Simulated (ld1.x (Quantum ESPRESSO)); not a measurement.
Configuration tests for silicon (TM)

```
Element                 : silicon
Generator               : ld1.x (Quantum ESPRESSO) 7.5
Type                    : norm-conserving Troullier–Martins (Kleinman–Bylander form)
Functional              : PBE
Relativity              : non-relativistic
Frozen core             : [He]
Valence charge          : 12
Reference configuration : 2s2 2p6 3s2 3p1 (charge +1)
Partial waves           : 2s (bound): rc 0.60 bohr; 2p (bound): rc 0.50 bohr; 3d channel at -0.1 Ry: rc 0.60 bohr
Local potential         : all-electron potential smoothed inside 0.40 bohr (lloc = -1)
Core correction         : a·sin(br)/r model core inside 0.45 bohr
```

Occupied shells without a wave of their own: 3p, 3s. They enter only through the test configuration that unscreens the potential, and ld1.x also counts them in the model core charge.

Energies are relative to the spin-unpolarised reference configuration 2s2 2p6 3s2 3p1; without spin polarisation the order of configurations can differ from experiment.

ld1.x takes every shell without a wave as core, so the model core holds the 3p, 3s electrons as well and exchange and correlation see them twice. This cancels in the reference configuration, but the file is broken for other ones, and its errors say nothing about a proper core correction.

```csv
valence configuration,charge,ΔE all-electron (eV),error AE − PS (meV)
2s2 2p6 3s2 3p2,0,-7.751,-129
2s2 2p6 3s2 3p0,+2,16.005,-182
2s2 2p6 3s1 3p0,+3,49.907,-962
2s2 2p6 3s1 3p3,0,-0.992,-241
2s2 2p6 3s2 3p1.5,+0.5,-4.824,-38
2s2 2p5 3s2 3p2,+1,102.333,-112
2s1 2p6 3s2 3p2,+1,144.608,-142
```

Levels in the configuration 2s2 2p6 3s2 3p2:

```tsv
level	all-electron (eV)	pseudo (eV)
2s	-138.844	-138.759
2p	-95.591	-95.510
3s	-10.768	-10.645
3p	-4.090	-3.870
```

The run behind this needed 1.1 s on one thread (processor not recorded).
